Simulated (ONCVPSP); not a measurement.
**Building the ONCV potential for bismuth (PBE, scalar-relativistic).**

bismuth, optimised norm-conserving Vanderbilt (ONCV), made with ONCVPSP 4.0.1 (PBE, scalar-relativistic). Core [Xe] 4f14 5d10, reference 6s1.5 6p3.5. Waves: 6s: rc 1.70 bohr, ncon 4, nbas 8, qcut 4.3 1/bohr, 2 projectors, debl 1.1 Ha; 6p: rc 2.45 bohr, ncon 3, nbas 7, qcut 2.7 1/bohr, 1 projector; d scattering state at 0.24 Ha: rc 1.90 bohr, ncon 3, nbas 7, qcut 5.8 1/bohr, 2 projectors, debl 2.9 Ha. Local part: polynomial inside 1.20 bohr (lpopt 2, dvloc0 3 Ha). Core correction: Teter function, fcfact 4.75, rcfact 1.2.

**Question.** Does the generator finish with these settings?

**Answer.** No. ONCVPSP 4.0.1 stopped with "ERROR pspot: first pseudo wave function has node, program will stop": the optimised pseudo-wave of the first projector has a node, so the radial equation cannot be inverted for a potential. It happened in the s channel.

Time and hardware: the ONCVPSP run behind this lasted 0.2 s of wall time on one thread (processor not recorded).
